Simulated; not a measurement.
Calculated with an electronic-structure code (gas phase, PBE0-D4/def2-TZVP geometries, no zero-point term in ΔE). CCSD(T)/CBS is the MP2 limit (def2-TZVPP, def2-QZVPP) plus CCSD(T) − MP2 in def2-TZVPP, frozen cores. DFT in def2-TZVPP. HSE06 is defined as in plane-wave codes. Elements past krypton have def2 core potentials. For Ge, I outer-core shells are correlated without core-valence functions, which leaves a few kJ/mol of doubt a bond. Scalar relativity is left out up to krypton. Each species was taken in one conformer, which may not be the lowest.

Reaction (ligand exchange at the Si–S bond): `C=C[SiH2][S][GeH3]` + HI → `C=C[SiH2]I` + `[SH][GeH3]`

`C=C[SiH2][S][GeH3]`:

Z-matrix (Å, degrees):
```
Si
C 1 1.860
S 1 2.132 2 112.2
H 1 1.488 2 109.0 3 122.5
H 1 1.486 2 111.0 3 -117.9
C 2 1.329 1 124.1 3 10.8
H 2 1.090 1 117.6 3 -169.2
Ge 3 2.229 1 98.5 2 65.9
H 6 1.087 2 121.4 1 0.1
H 6 1.086 2 122.1 1 179.7
H 8 1.534 3 106.4 1 145.5
H 8 1.536 3 110.0 1 -95.3
H 8 1.536 3 109.0 1 25.6
```

HI:

Cartesian coordinates in Å:
```
I 0.206 0.776 0.060
H -0.206 -0.776 -0.060
```

`C=C[SiH2]I`:

Z-matrix (Å, degrees):
```
Si
C 1 1.849
I 1 2.450 2 110.0
H 1 1.483 2 112.2 3 117.9
H 1 1.483 2 109.6 3 -118.7
C 2 1.330 1 121.9 3 116.6
H 2 1.088 1 119.1 3 -63.3
H 6 1.086 2 122.1 1 179.7
H 6 1.086 2 121.8 1 -0.4
```

`[SH][GeH3]`:

```xyz
6

S    -1.665   -0.435    0.046
Ge    0.414    0.317   -0.194
H    -1.335   -1.380    0.940
H     1.330   -0.800   -0.718
H     0.951    0.846    1.145
H     0.305    1.452   -1.219
```

```
          level  ΔE (kJ/mol)
       HSE06-D4        -19.6
   CAM-B3LYP-D4        -18.7
            PBE        -24.9
CCSD/def2-TZVPP        -18.9
```

What does CCSD(T)/CBS give? (An estimate is asked.)

The program gave: -20.5 kJ/mol. The listed levels differ from it by 0.9, 1.8, -4.4, 1.6 kJ/mol.

What do rigid-rotor, harmonic-oscillator terms from PBE0-D4/def2-TZVP frequencies (298.15 K, 1 bar) make of the CCSD(T)/CBS value? (Best estimate.)

The calculation gave: ΔZPE = +4.7 kJ/mol, ΔH = -17.8 kJ/mol, ΔS = 25 J/(mol·K), ΔG = -25.3 kJ/mol.

Largest T1 diagnostic among the species: 0.012.

In def2-TZVPP, CCSD(T) changes the Hartree–Fock value by +19.7 kJ/mol (the triples alone add +2.9 kJ/mol) and MP2 changes it by +17.1 kJ/mol. The D4 term adds +11.6 kJ/mol with B3LYP and +6.6 kJ/mol with PBE0; it sums over pairs of atoms, weighted by their polarisabilities, and B3LYP, whose exchange is more repulsive, gets the larger term.

B3LYP here is the variant with VWN-RPA as its local correlation; programs differ in this.

CCSD(T)/CBS has its own doubt, a few kJ/mol and more with outer-core shells, so smaller differences from it don't rank the levels.

Wall-clock times of runs on species here (2 to 13 atoms): PBE0-D4/def2-TZVPP single point (4 runs), 0.35 to 2.6 s each on 2 to 4 threads, plus one NVIDIA H100 GPU for one of the runs; CAM-B3LYP-D4/def2-TZVPP single point (4 runs), 0.45 to 6.5 s each on 2 to 4 threads, plus one NVIDIA H100 GPU for one of the runs; CCSD(T)/def2-QZVPP single point, 2.6 s on 2 threads; MP2/def2-QZVPP single point (3 runs), 7.5 to 17 s each on 2 to 4 threads, plus one NVIDIA H100 GPU for one of the runs; CCSD(T)/def2-TZVPP single point (4 runs), 0.8 s to 2.1 min each on 2 to 4 threads, plus one NVIDIA H100 GPU for one of the runs; PBE0-D4/def2-TZVP vibrational analysis (4 runs), 3.6 s to 1.8 min each on 2 to 4 threads, plus one NVIDIA H100 GPU for one of the runs. The processor was Arm Neoverse V1 (where recorded). Some hosts and some GPUs were shared with other jobs. The program was a development build.
